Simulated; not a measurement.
Species: Ac+. Configuration: [Rn] 7s2. Method: scalar-relativistic Kohn-Sham, r2SCAN, spin-polarised, spherical densities, finite nucleus; meta-GGA in the generalised Kohn-Sham scheme; Fermi nuclear charge, rms radius 5.6697 fm; computed with a radial shooting solver on a logarithmic mesh with Libxc functionals.

X-ray form factor f0, the Fourier transform of the density (f0(0) = 88):

sin(theta)/lambda (1/angstrom)  f0 (electrons)
0.05                                    86.471
0.1                                     82.837
0.15                                    78.582
0.2                                     74.344
0.25                                    70.250
0.3                                     66.377
0.4                                     59.495
0.5                                     53.641
0.6                                     48.538
0.8                                     40.181
1                                       33.852
1.25                                    27.735
1.5                                     22.935
2                                       16.778

Timing: the run behind this needed 0.26 s (wall time) on one thread (processor not recorded).
